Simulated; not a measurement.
The gradient vanishes at this geometry of ZrH4.

```xyz
5

Zr     0.0000     0.0000     0.7207
H      1.5897     0.0000    -0.1801
H      0.0000     1.5897    -0.1801
H     -1.5897     0.0000    -0.1801
H      0.0000    -1.5897    -0.1801
```
Charge 0, spin multiplicity 1.

**Question.** Minimum or saddle, according to PBE-D3(BJ)/def2-TZVP with def2 ECPs, restricted?

**Answer.** Minimum. Harmonic wavenumbers (cm⁻¹): 365, 365, 542, 718, 738, 1604, 1658, 1658, 1715. The finite-difference Hessian keeps the D3 coordination weights fixed. Another start of this set ends 1.07 eV lower at this level (tetrahedral; that end against this one: sorted bond angles differing by up to 34°; Td).
